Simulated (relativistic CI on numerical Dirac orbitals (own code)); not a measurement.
# Inner-shell lines of Zr19+

Method of calculation: Dirac-Coulomb-Breit CI, orbitals from a KLI potential per configuration, model QED (radiative potential, 1s self-energy scaled to tabulated hydrogen-like ionisation energies), unscaled Slater integrals (own radial code, finite nucleus).

Configurations in the expansion (outside the closed core 1s2 2p6 3s2 3p6): 2s²3d³, 2s3d³4p. Levels of other configurations are missing.

The table holds the strongest lines. The upper levels have an inner-shell vacancy. Auger decay, open to those above the ionisation limit, is not computed, and radiative decays to configurations outside the model are missing too. Absolute energies can be off by a few tenths of a per cent, so close lines can change order. LS names give the leading component, which can be well under half, for lower levels too. Brackets number the levels in order of energy.

```csv
E (eV),Upper,Lower,A (s⁻¹),gA (s⁻¹)
2782.36,2s3d³4p ⁶G°11/2 [29],2s²3d³ ⁴F9/2 [4],2.15e+12,2.57e+13
2785.85,2s3d³4p ⁴H°13/2 [74],2s²3d³ ²H11/2 [12],1.69e+12,2.37e+13
2786.33,2s3d³4p ⁴H°11/2 [61],2s²3d³ ²H9/2 [8],2.20e+12,2.63e+13
2786.93,2s3d³4p ⁴F°9/2 [65],2s²3d³ ²H9/2 [8],3.22e+12,3.22e+13
2788.65,2s3d³4p ⁴G°7/2 [40],2s²3d³ ⁴F5/2 [2],4.95e+12,3.96e+13
2788.67,2s3d³4p ⁴G°9/2 [48],2s²3d³ ⁴F7/2 [3],5.06e+12,5.06e+13
2788.76,2s3d³4p ⁴G°11/2 [52],2s²3d³ ⁴F9/2 [4],4.57e+12,5.49e+13
2789.43,2s3d³4p ⁴D°5/2 [50],2s²3d³ ⁴F7/2 [3],3.96e+12,2.38e+13
2789.45,2s3d³4p ⁴G°5/2 [38],2s²3d³ ⁴F3/2 [1],4.51e+12,2.71e+13
2789.59,2s3d³4p ⁴F°9/2 [54],2s²3d³ ⁴F9/2 [4],5.83e+12,5.83e+13
2789.71,2s3d³4p ⁴D°7/2 [83],2s²3d³ ⁴P5/2 [9],5.45e+12,4.36e+13
2790.07,2s3d³4p ⁴F°7/2 [51],2s²3d³ ⁴F7/2 [3],4.13e+12,3.31e+13
2791.94,2s3d³4p ²H°11/2 [128],2s²3d³ ²H11/2 [12],4.69e+12,5.62e+13
2791.96,2s3d³4p ²H°9/2 [92],2s²3d³ ²G7/2 [7],4.78e+12,4.78e+13
2791.99,2s3d³4p ²G°7/2 [94],2s²3d³ ²G7/2 [7],5.50e+12,4.40e+13
2792.06,2s3d³4p ²H°11/2 [98],2s²3d³ ²H9/2 [8],5.44e+12,6.53e+13
2792.26,2s3d³4p ²D°3/2 [218],2s²3d³ ²D3/2 [19],6.30e+12,2.52e+13
2792.34,2s3d³4p ⁴G°11/2 [137],2s²3d³ ²H9/2 [13],3.47e+12,4.16e+13
2792.58,2s3d³4p ²F°7/2 [175],2s²3d³ ²F7/2 [16],3.01e+12,2.41e+13
2792.67,2s3d³4p ²F°5/2 [102],2s²3d³ ²G7/2 [7],3.94e+12,2.36e+13
2792.93,2s3d³4p ²G°7/2 [108],2s²3d³ ²H9/2 [8],4.29e+12,3.43e+13
2793.04,2s3d³4p ²I°13/2 [136],2s²3d³ ²H11/2 [12],5.60e+12,7.84e+13
2793.13,2s3d³4p ²H°9/2 [110],2s²3d³ ²H9/2 [8],4.12e+12,4.12e+13
2793.52,2s3d³4p ²F°7/2 [183],2s²3d³ ²F7/2 [16],4.88e+12,3.90e+13
2793.64,2s3d³4p ²G°9/2 [185],2s²3d³ ²F7/2 [16],5.51e+12,5.51e+13
2793.87,2s3d³4p ²D°5/2 [187],2s²3d³ ²F7/2 [16],4.82e+12,2.89e+13
2793.90,2s3d³4p ²G°7/2 [188],2s²3d³ ²F5/2 [17],8.04e+12,6.43e+13
2794.30,2s3d³4p ²F°7/2 [222],2s²3d³ ²D5/2 [18],6.94e+12,5.55e+13
2794.50,2s3d³4p ²H°9/2 [151],2s²3d³ ²H11/2 [12],3.78e+12,3.78e+13
2794.76,2s3d³4p ²F°5/2 [224],2s²3d³ ²D3/2 [19],7.62e+12,4.57e+13
2795.41,2s3d³4p ²P°3/2 [225],2s²3d³ ²D5/2 [18],7.86e+12,3.14e+13
2797.73,2s3d³4p ²H°11/2 [176],2s²3d³ ²H9/2 [13],2.57e+12,3.08e+13
2798.17,2s3d³4p ⁴D°7/2 [111],2s²3d³ ⁴F9/2 [4],2.97e+12,2.37e+13
2799.98,2s3d³4p ²I°13/2 [189],2s²3d³ ²H11/2 [12],3.23e+12,4.52e+13
2802.26,2s3d³4p ⁴G°11/2 [146],2s²3d³ ⁴F9/2 [4],3.34e+12,4.01e+13
```

Timing: the calculation behind this took 0.2 s of wall time on one thread (processor not recorded).
